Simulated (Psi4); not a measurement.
H7Ge3, charge -1, singlet, at the geometry of the source list (a state made from the parent by changing its charge) (a gas-phase anion, which may not be bound at this level); Psi4 with PBE/3-21G.

Here is a job for Psi4.
```
memory 2 GB

molecule mol {
-1 1
  Ge    1.984900    0.321400    0.053100
  Ge    0.009600   -0.180900   -1.316000
  Ge   -2.012900   -0.002400    0.071300
  H     2.630900   -0.850800    0.761900
  H     1.735200    1.317200    1.163700
  H     3.128900    0.945100   -0.706800
  H     0.134900   -1.759900   -1.319400
  H    -2.729500   -1.291300    0.395100
  H    -3.104500    0.861200   -0.525000
  H    -1.777400    0.640300    1.422200
}

set basis 3-21g
set reference rks

energy('pbe')
print_variables()
```

Output, abridged:

```
   => Loading Basis Set <=

    Name: 3-21G
    Role: ORBITAL
    Keyword: BASIS

         ---------------------------------------------------------
                                   SCF
               by Justin Turney, Rob Parrish, Andy Simmonett
                          and Daniel G. A. Smith
                              RKS Reference
         ---------------------------------------------------------

  ==> Geometry <==

    Molecular point group: c1
    Full point group: C1

    Geometry (in Angstrom), charge = -1, multiplicity = 1:

       Center              X                  Y                   Z               Mass
    ------------   -----------------  -----------------  -----------------  -----------------
         GE           1.990762751615     0.277394634804     0.432804975950    73.921177761000
         GE           0.015462751615    -0.224905365196    -0.936295024050    73.921177761000
         GE          -2.007037248385    -0.046405365196     0.451004975950    73.921177761000
         H            2.636762751615    -0.894805365196     1.141604975950     1.007825032230
         H            1.741062751615     1.273194634804     1.543404975950     1.007825032230
         H            3.134762751615     0.901094634804    -0.327095024050     1.007825032230
         H            0.140762751615    -1.803905365196    -0.939695024050     1.007825032230
         H           -2.723637248385    -1.335305365196     0.774804975950     1.007825032230
         H           -3.098637248385     0.817194634804    -0.145295024050     1.007825032230
         H           -1.771537248385     0.596294634804     1.801904975950     1.007825032230

  Running in c1 symmetry.

  Rotational constants: A =      0.14385  B =      0.02621  C =      0.02265 [cm^-1]
  Rotational constants: A =   4312.52263  B =    785.80763  C =    679.02367 [MHz]
  Nuclear repulsion =  719.773171432982622

  Charge       = -1
  Multiplicity = 1
  Electrons    = 104
  Nalpha       = 52
  Nbeta        = 52

  ==> Algorithm <==

  SCF Algorithm Type is DF.
  DIIS enabled.
  MOM disabled.
  Fractional occupation disabled.
  Guess Type is SAD.
  Energy threshold   = 1.00e-06
  Density threshold  = 1.00e-06
  Integral threshold = 1.00e-12

  ==> Primary Basis <==

  Basis Set: 3-21G
    Blend: 3-21G
    Number of shells: 44
    Number of basis functions: 83
    Number of Cartesian functions: 83
    Spherical Harmonics?: false
    Max angular momentum: 2

  ==> DFT Potential <==

   => LibXC <=

    Version 7.1.2
    S. Lehtola, C. Steigemann, M. J. T. Oliveira, and M. A. L. Marques,  SoftwareX 7, 1–5 (2018) (10.1016/j.softx.2017.11.002)

   => Composite Functional: PBE <=

    PBE GGA Exchange-Correlation Functional

    J.P. Perdew et. al., Phys. Rev. Lett., 77(18), 3865-3868, 1996

    Deriv               =              1
    GGA                 =           TRUE
    Meta                =          FALSE

    Exchange Hybrid     =          FALSE
    MP2 Hybrid          =          FALSE

   => Exchange Functionals <=

    1.0000     XC_GGA_X_PBE

   => Correlation Functionals <=

    1.0000     XC_GGA_C_PBE

   => LibXC Density Thresholds  <==

    XC_GGA_C_PBE:  1.00E-12
    XC_GGA_X_PBE:  1.00E-15

   => Molecular Quadrature <=

    Radial Scheme          =       TREUTLER
    Pruning Scheme         =           NONE
    Nuclear Scheme         =       TREUTLER

    Blocking Scheme        =         OCTREE
    BS radius alpha        =              1
    Pruning alpha          =              1
    Radial Points          =             75
    Spherical Points       =            302
    Total Points           =         214970
    Total Blocks           =           1625
    Max Points             =            256
    Max Functions          =             72
    Weights Tolerance      =       1.00E-15

   => Loading Basis Set <=

    Name: (3-21G AUX)
    Role: JKFIT
    Keyword: DF_BASIS_SCF

  ==> Integral Setup <==

  SCF_SUBTYPE=INCORE selected. In-core MEM_DF algorithm will be used.
  Using in-core AOs.

  ==> MemDFJK: Density-Fitted J/K Matrices <==

    J tasked:                   Yes
    K tasked:                    No
    wK tasked:                   No
    Algorithm:                 Core
    Schwarz Cutoff:           1E-12
    Mask sparsity (%):      16.3739
    Fitting Condition:        1E-10

   => Auxiliary Basis Set <=

  Basis Set: (3-21G AUX)
    Blend: DEF2-UNIVERSAL-JKFIT
    Number of shells: 222
    Number of basis functions: 1253
    Number of Cartesian functions: 1253
    Spherical Harmonics?: false
    Max angular momentum: 5

  Minimum eigenvalue in the overlap matrix is 6.9804422934E-03.
  Reciprocal condition number of the overlap matrix is 1.6049820101E-03.
    Using symmetric orthogonalization.

  ==> Pre-Iterations <==

  SCF Guess: Superposition of Atomic Densities via on-the-fly atomic UHF (no occupation information).

   -------------------------
    Irrep   Nso     Nmo
   -------------------------
     A         83      83
   -------------------------
    Total      83      83
   -------------------------

  ==> Iterations <==

                           Total Energy        Delta E     RMS |[F,P]|

   @DF-RKS iter SAD: -6194.70759423093023   -6.19471e+03   0.00000e+00
   @DF-RKS iter   1: -6202.34563867978068   -7.63804e+00   2.14350e-02 ADIIS/DIIS
   @DF-RKS iter   2: -6202.24707226915871    9.85664e-02   1.80063e-02 ADIIS/DIIS
   @DF-RKS iter   3: -6203.99582236308106   -1.74875e+00   3.51606e-03 ADIIS/DIIS
   @DF-RKS iter   4: -6204.04565510533030   -4.98327e-02   2.26751e-03 ADIIS/DIIS
   @DF-RKS iter   5: -6204.08218633032629   -3.65312e-02   4.62453e-04 ADIIS/DIIS
   @DF-RKS iter   6: -6204.08380594091250   -1.61961e-03   1.09391e-04 ADIIS/DIIS
   @DF-RKS iter   7: -6204.08390906428849   -1.03123e-04   2.93040e-05 DIIS
   @DF-RKS iter   8: -6204.08391616594326   -7.10165e-06   4.21424e-06 DIIS
   @DF-RKS iter   9: -6204.08391629890593   -1.32963e-07   8.51859e-07 DIIS
  Energy and wave function converged.

  ==> Post-Iterations <==

   Electrons on quadrature grid:
      Ntotal   =  104.0001101473 ; deviation = 1.101e-04

    Orbital Energies [Eh]
    ---------------------

    Doubly Occupied:

       1A   -394.257484     2A   -394.257307     3A   -394.200643
       4A    -48.716730     5A    -48.716600     6A    -48.658264
       7A    -43.220156     8A    -43.220116     9A    -43.220036
      10A    -43.219941    11A    -43.219759    12A    -43.219644
      13A    -43.162112    14A    -43.161906    15A    -43.160896
      16A     -5.702380    17A     -5.702240    18A     -5.647902
      19A     -3.893356    20A     -3.893201    21A     -3.893124
      22A     -3.892950    23A     -3.891683    24A     -3.891587
      25A     -3.840446    26A     -3.839407    27A     -3.834603
      28A     -0.768848    29A     -0.768555    30A     -0.768134
      31A     -0.768012    32A     -0.763925    33A     -0.762250
      34A     -0.759861    35A     -0.759411    36A     -0.759254
      37A     -0.758884    38A     -0.712035    39A     -0.711086
      40A     -0.706440    41A     -0.705462    42A     -0.703083
      43A     -0.349655    44A     -0.330749    45A     -0.243102
      46A     -0.145317    47A     -0.140567    48A     -0.136408
      49A     -0.133495    50A     -0.074494    51A     -0.067283
      52A      0.028910

    Virtual:

      53A      0.142413    54A      0.172123    55A      0.187107
      56A      0.211871    57A      0.214877    58A      0.246551
      59A      0.269430    60A      0.279564    61A      0.287456
      62A      0.356504    63A      0.373657    64A      0.400097
      65A      0.405825    66A      0.417450    67A      0.419054
      68A      0.459535    69A      0.478530    70A      0.486071
      71A      0.488933    72A      0.618157    73A      0.696353
      74A      1.190667    75A      1.207424    76A      1.215252
      77A      1.218566    78A      1.233108    79A      1.235145
      80A      1.252493    81A      7.981258    82A      8.458402
      83A      8.890462

    Final Occupation by Irrep:
              A
    DOCC [    52 ]
    NA   [    52 ]
    NB   [    52 ]

  @DF-RKS Final Energy: -6204.08391629890593

   => Energetics <=

    Nuclear Repulsion Energy =            719.7731714329826218
    One-Electron Energy =              -10116.0970527886784112
    Two-Electron Energy =                3431.1347346371662752
    DFT Exchange-Correlation Energy =    -238.8947695803751401
    Empirical Dispersion Energy =           0.0000000000000000
    VV10 Nonlocal Energy =                  0.0000000000000000
    Total Energy =                      -6204.0839162989059332

Computation Completed

Properties will be evaluated at   0.000000,   0.000000,   0.000000 [a0]

Properties computed using the SCF density matrix

 Multipole Moments:

 ------------------------------------------------------------------------------------
     Multipole            Electronic (a.u.)      Nuclear  (a.u.)        Total (a.u.)
 ------------------------------------------------------------------------------------

 L = 1.  Multiply by 2.5417464519 to convert [e a0] to [Debye]
 Dipole X            :         -0.0638319            0.0634257           -0.0004062
 Dipole Y            :          0.4902384           -0.4753655            0.0148729
 Dipole Z            :         -3.5455081            4.1009183            0.5554102
 Magnitude           :                                                    0.5556095

 ------------------------------------------------------------------------------------

  Variable Map:
  ----------------------------------------------------------------------------
  "CURRENT ENERGY"              =>   -6204.083916298906
  "CURRENT REFERENCE ENERGY"    =>   -6204.083916298906
  "DD SOLVATION ENERGY"         =>       0.000000000000
  "DFT FUNCTIONAL TOTAL ENERGY" =>   -6204.083916298906
  "DFT TOTAL ENERGY"            =>   -6204.083916298906
  "DFT VV10 ENERGY"             =>       0.000000000000
  "DFT XC ENERGY"               =>    -238.894769580375
  "GRID ELECTRONS ALPHA"        =>      52.000055073661
  "GRID ELECTRONS BETA"         =>      52.000055073661
  "GRID ELECTRONS TOTAL"        =>     104.000110147323
  "NUCLEAR REPULSION ENERGY"    =>     719.773171432983
  "ONE-ELECTRON ENERGY"         =>  -10116.097052788678
  "PCM POLARIZATION ENERGY"     =>       0.000000000000
  "PE ENERGY"                   =>       0.000000000000
  "SCF ITERATION ENERGY"        =>   -6204.083916298906
  "SCF ITERATIONS"              =>       9.000000000000
  "SCF TOTAL ENERGY"            =>   -6204.083916298906
  "TWO-ELECTRON ENERGY"         =>    3431.134734637166
  "XC GRID RADIAL POINTS"       =>      75.000000000000
  "XC GRID SPHERICAL POINTS"    =>     302.000000000000
  "XC GRID TOTAL POINTS"        =>  214970.000000000000

  Array Variable Map:
  ----------------------------------------------------------------------------
  "CURRENT DIPOLE"              =>      -0.000406221846 ... 0.555410209949 1 by 3
  "SCF DIPOLE"                  =>      -0.000406221846 ... 0.555410209949 1 by 3
  "SCF TOTAL ENERGIES"          =>   -6194.707594230930 ... -6204.083916298906 1 by 10
```
